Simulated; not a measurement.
Md, configuration [Rn] 5f13 7s1 7d1 (not the ground configuration). Calculated with a radial shooting solver on a logarithmic mesh with Libxc functionals: Dirac Kohn-Sham, PBE, spin-unpolarised, spherical densities, finite nucleus; open shells fill j = l - 1/2 first; Fermi nuclear charge, rms radius 5.89 fm (estimated from 0.836 A^(1/3) + 0.57 fm).

Spin-orbit splittings of the eigenvalues, e(l+1/2) - e(l-1/2), with zeta = 2 splitting/(2l+1) and mean radii in bohr:

| shell | occ. | splitting (eV) | zeta (eV) | <r> j=l-1/2 | <r> j=l+1/2 |
|---|---|---|---|---|---|
| 2p | 6 | 6158 | 4106 | 0.03877 | 0.05031 |
| 3p | 6 | 1453 | 968.8 | 0.1188 | 0.1394 |
| 3d | 10 | 277.0 | 110.8 | 0.1196 | 0.1255 |
| 4p | 6 | 396.2 | 264.2 | 0.2712 | 0.3103 |
| 4d | 10 | 69.94 | 27.98 | 0.3037 | 0.3148 |
| 4f | 14 | 19.54 | 5.584 | 0.2970 | 0.3023 |
| 5p | 6 | 103.4 | 68.95 | 0.5726 | 0.6547 |
| 5d | 10 | 15.23 | 6.093 | 0.7142 | 0.7422 |
| 5f | 13 | 2.141 | 0.6116 | 1.066 | 1.112 |
| 6p | 6 | 15.52 | 10.35 | 1.375 | 1.668 |
| 7d | 1 | 0.03331 | 0.01333 | 12.02 | 12.31 |

Cost: the run behind this needed 0.23 s of wall time on one thread (processor not recorded).
